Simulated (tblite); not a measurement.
Compound: C₂H₁₂B₃NP₂.
Atom-mapped SMILES: `[CH3:1][B:2]([CH3:3])[PH:4][BH:5][PH:6][BH:7][NH2:8]` (hydrogens: H9, H10, H11 on C1; H12, H13, H14 on C3; H15 on P4; H16 on B5; H17 on P6; H18 on B7; H19, H20 on N8)

Computed with GFN2-xTB (tblite), gas phase: L-BFGS steps from a force-field or distance-geometry start until the largest atomic force falls under 0.01 eV/Å.

Step 74: E = -600.0823 eV
```
atom  x, y, z in Å  |  force x, y, z in eV/Å
C1     -2.8156    1.4886   -0.2413   -0.004   0.036   0.004
B2     -2.4209   -0.0445   -0.1998    0.035  -0.038   0.093
C3     -3.5217   -1.1832   -0.0437    0.062   0.000  -0.024
P4     -0.6536   -0.4652   -0.3338   -0.041   0.061   0.037
B5      0.8172    0.5963   -0.2386   -0.049  -0.137  -0.037
P6      2.4541    0.0954   -0.9269    0.019  -0.044   0.001
B7      3.8636    0.3707    0.2780   -0.011   0.114  -0.003
N8      4.9815   -0.4414    0.2390   -0.018  -0.103  -0.140
H9     -1.9599    2.1554   -0.1491    0.039  -0.010   0.020
H10    -3.5347    1.7667    0.5261   -0.039  -0.027   0.032
H11    -3.2872    1.7223   -1.1966   -0.028  -0.019  -0.006
H12    -3.5067   -1.8929   -0.8706    0.041   0.027  -0.026
H13    -4.5385   -0.8023    0.0326    0.051   0.035  -0.008
H14    -3.3281   -1.7736    0.8533   -0.022   0.025  -0.017
H15    -0.3932   -1.7984   -0.5433    0.010  -0.004  -0.030
H16     0.7001    1.6945    0.1571   -0.042   0.030  -0.050
H17     2.3957   -1.2793   -1.1051    0.034   0.068   0.040
H18     3.8603    1.2963    0.9943   -0.049   0.047   0.014
H19     5.0631   -1.1988   -0.4202    0.051  -0.058   0.065
H20     5.8194   -0.2961    0.7759   -0.041  -0.002   0.035
```

Step 75: E = -600.0871 eV
```
atom  x, y, z in Å  |  force x, y, z in eV/Å
C1     -2.8265    1.4919   -0.2353   -0.004   0.059   0.013
B2     -2.4201   -0.0364   -0.2010    0.043  -0.062   0.070
C3     -3.5140   -1.1790   -0.0482    0.055  -0.022  -0.009
P4     -0.6531   -0.4669   -0.3172   -0.025   0.101   0.039
B5      0.8188    0.5926   -0.2517   -0.052  -0.118  -0.061
P6      2.4557    0.0889   -0.9363    0.072  -0.084   0.009
B7      3.8627    0.3663    0.2754    0.002   0.081  -0.007
N8      4.9821   -0.4456    0.2443   -0.054  -0.089  -0.169
H9     -1.9765    2.1641   -0.1361    0.049   0.013   0.016
H10    -3.5487    1.7561    0.5339   -0.032  -0.023   0.052
H11    -3.3040    1.7332   -1.1856   -0.007  -0.036  -0.022
H12    -3.4894   -1.8912   -0.8723    0.014   0.025  -0.035
H13    -4.5325   -0.8056    0.0302    0.031   0.032  -0.033
H14    -3.3153   -1.7647    0.8498   -0.021  -0.002   0.011
H15    -0.3980   -1.7967   -0.5489   -0.001  -0.020  -0.023
H16     0.7030    1.6990    0.1173   -0.051   0.054  -0.012
H17     2.3989   -1.2889   -1.0996    0.033   0.085   0.040
H18     3.8596    1.2881    0.9971   -0.065   0.050  -0.004
H19     5.0773   -1.2029   -0.4140    0.027  -0.038   0.074
H20     5.8147   -0.2916    0.7858   -0.014  -0.006   0.053
```

Step 76: E = -600.0915 eV
```
atom  x, y, z in Å  |  force x, y, z in eV/Å
C1     -2.8364    1.4963   -0.2281    0.001   0.045   0.025
B2     -2.4187   -0.0289   -0.1986    0.039  -0.050   0.034
C3     -3.5063   -1.1749   -0.0521    0.037  -0.033   0.007
P4     -0.6534   -0.4681   -0.3029    0.007   0.082   0.030
B5      0.8203    0.5858   -0.2646   -0.040  -0.040  -0.071
P6      2.4595    0.0829   -0.9450    0.076  -0.086   0.012
B7      3.8636    0.3653    0.2715    0.006   0.025  -0.013
N8      4.9820   -0.4504    0.2464   -0.058  -0.035  -0.140
H9     -1.9903    2.1724   -0.1243    0.030   0.031   0.016
H10    -3.5629    1.7469    0.5422   -0.005  -0.011   0.056
H11    -3.3189    1.7401   -1.1754    0.017  -0.044  -0.025
H12    -3.4713   -1.8872   -0.8752   -0.011   0.019  -0.036
H13    -4.5269   -0.8077    0.0270    0.021   0.023  -0.055
H14    -3.3045   -1.7563    0.8471   -0.024  -0.033   0.031
H15    -0.4005   -1.7947   -0.5569   -0.026  -0.019  -0.010
H16     0.6998    1.6998    0.0800   -0.040   0.058   0.013
H17     2.4027   -1.2959   -1.0907    0.039   0.065   0.032
H18     3.8573    1.2842    0.9983   -0.059   0.033  -0.031
H19     5.0926   -1.2087   -0.4082   -0.016  -0.021   0.066
H20     5.8073   -0.2903    0.7969    0.005  -0.010   0.058
```

**Question.** Estimate the geometry and energy of step 77. (The exact step hangs on the optimiser's Hessian estimate; all steps are aligned on step 76, rigid shifts and turns removed.)

**Answer.** E = -600.0938 eV, largest force 0.082 eV/Å
```
atom  x, y, z in Å  |  force x, y, z in eV/Å
C1     -2.8398    1.4990   -0.2235    0.009   0.009   0.026
B2     -2.4174   -0.0261   -0.1950    0.027  -0.018   0.014
C3     -3.5031   -1.1729   -0.0535    0.021  -0.029   0.013
P4     -0.6535   -0.4692   -0.2977    0.021   0.038   0.021
B5      0.8205    0.5806   -0.2716   -0.016   0.035  -0.063
P6      2.4630    0.0810   -0.9490    0.039  -0.045   0.008
B7      3.8658    0.3682    0.2677   -0.003  -0.013  -0.015
N8      4.9810   -0.4527    0.2447   -0.029   0.025  -0.072
H9     -1.9943    2.1763   -0.1192    0.003   0.034   0.019
H10    -3.5692    1.7436    0.5468    0.020   0.000   0.046
H11    -3.3239    1.7402   -1.1710    0.031  -0.040  -0.013
H12    -3.4627   -1.8832   -0.8780   -0.021   0.010  -0.028
H13    -4.5247   -0.8076    0.0240    0.026   0.015  -0.061
H14    -3.3013   -1.7530    0.8462   -0.029  -0.050   0.031
H15    -0.4007   -1.7948   -0.5599   -0.045  -0.013  -0.003
H16     0.6922    1.6973    0.0647   -0.017   0.048   0.014
H17     2.4063   -1.2964   -1.0829    0.045   0.018   0.020
H18     3.8556    1.2864    0.9967   -0.041   0.015  -0.047
H19     5.0999   -1.2121   -0.4063   -0.047  -0.029   0.039
H20     5.8010   -0.2941    0.8042    0.005  -0.010   0.051
```

The energy changes by -0.0023 eV. The first-order estimate −F·Δx gives -0.0033 eV and the mean of the old and new forces, exact on a quadratic surface, -0.0023 eV. The step makes an angle of 72° with the force vector and moves no atom by more than 0.017 Å.

The cost below is that of the whole relaxation. Time: 1.4 s of wall time. Hardware: one thread of an Intel Xeon 6975P-C, no GPU, shared host with 192 logical CPUs at a one-minute load of 71.
